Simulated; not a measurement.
Born–Oppenheimer molecular dynamics of AlF4 (5 atoms, charge -1, multiplicity 1). It starts from a relaxed structure.

These are results of RKS PBE/STO-3G, not measurements.

```yaml
ensemble: NVE (velocity Verlet)
time_step: 2 fs
steps_asked: 250
starting_velocities_drawn_for: 500 K
seed: 352251
```

Frames 40 fs apart, positions in Å.

Velocities at 0 fs (Å/ps):

```
F 0.27 -6.01 5.36
F -1.14 5.31 2.40
Al -1.84 -0.90 -2.92
F 3.93 1.42 3.41
F -0.44 0.55 -7.02
```

```xyz
5
Properties=species:S:1:pos:R:3 time_fs=0 energy_less_start_eV=0.000 T=500
F 0.313 -0.221 -1.645
F 1.184 1.001 0.670
Al 0.000 0.000 0.000
F -1.518 0.716 0.191
F 0.021 -1.496 0.785
5
Properties=species:S:1:pos:R:3 time_fs=40 energy_less_start_eV=0.153 T=107
F 0.351 -0.377 -1.626
F 1.119 1.126 0.705
Al 0.004 0.006 -0.013
F -1.481 0.799 0.293
F 0.006 -1.556 0.646
5
Properties=species:S:1:pos:R:3 time_fs=80 energy_less_start_eV=0.049 T=375
F 0.347 -0.193 -1.638
F 1.186 1.030 0.641
Al -0.015 -0.036 -0.012
F -1.512 0.732 0.217
F 0.000 -1.517 0.797
5
Properties=species:S:1:pos:R:3 time_fs=120 energy_less_start_eV=0.167 T=74
F 0.274 -0.070 -1.639
F 1.312 0.888 0.656
Al -0.013 -0.004 -0.012
F -1.571 0.592 0.102
F 0.004 -1.404 0.898
5
Properties=species:S:1:pos:R:3 time_fs=160 energy_less_start_eV=0.099 T=249
F 0.281 -0.142 -1.640
F 1.272 0.934 0.685
Al -0.012 0.001 -0.019
F -1.550 0.641 0.142
F 0.013 -1.434 0.840
5
Properties=species:S:1:pos:R:3 time_fs=200 energy_less_start_eV=0.122 T=188
F 0.354 -0.293 -1.622
F 1.115 1.101 0.671
Al -0.021 -0.033 -0.011
F -1.462 0.814 0.267
F 0.023 -1.575 0.701
5
Properties=species:S:1:pos:R:3 time_fs=240 energy_less_start_eV=0.079 T=299
F 0.354 -0.315 -1.624
F 1.159 1.095 0.676
Al -0.006 0.011 -0.006
F -1.497 0.755 0.269
F -0.007 -1.550 0.688
5
Properties=species:S:1:pos:R:3 time_fs=280 energy_less_start_eV=0.061 T=343
F 0.304 -0.120 -1.661
F 1.258 0.925 0.648
Al -0.003 0.011 -0.008
F -1.555 0.620 0.147
F -0.003 -1.439 0.877
5
Properties=species:S:1:pos:R:3 time_fs=320 energy_less_start_eV=0.127 T=174
F 0.276 -0.056 -1.658
F 1.246 0.880 0.633
Al -0.002 -0.019 0.003
F -1.551 0.632 0.090
F 0.033 -1.429 0.931
5
Properties=species:S:1:pos:R:3 time_fs=360 energy_less_start_eV=0.032 T=420
F 0.319 -0.269 -1.650
F 1.174 1.025 0.675
Al 0.019 0.022 0.010
F -1.525 0.719 0.214
F 0.005 -1.506 0.747
5
Properties=species:S:1:pos:R:3 time_fs=400 energy_less_start_eV=0.171 T=62
F 0.378 -0.361 -1.649
F 1.089 1.104 0.666
Al 0.011 0.015 0.010
F -1.483 0.809 0.305
F 0.000 -1.574 0.664
5
Properties=species:S:1:pos:R:3 time_fs=440 energy_less_start_eV=0.055 T=361
F 0.346 -0.171 -1.660
F 1.177 0.979 0.618
Al 0.004 -0.009 0.018
F -1.526 0.711 0.202
F -0.003 -1.506 0.816
```

Of the whole run (500 fs, mean temperature of the second half 243 K): The conserved energy stayed within 0.36 meV per atom of its start (net change 0.23 meV per atom), so the integration is sound. Over the second half the temperature averaged 0.49 of the 500 K drawn at the start: a run that starts near a minimum puts about half its kinetic energy into the potential. A run of 0.5 ps of so small a system gives no equilibrium averages. Limits of this set-up: minimal basis, an anion without diffuse functions.

Time of the run: 2.7 min on 1 thread of Arm Neoverse V2, with other jobs on the host, peak memory 0.075 GiB.
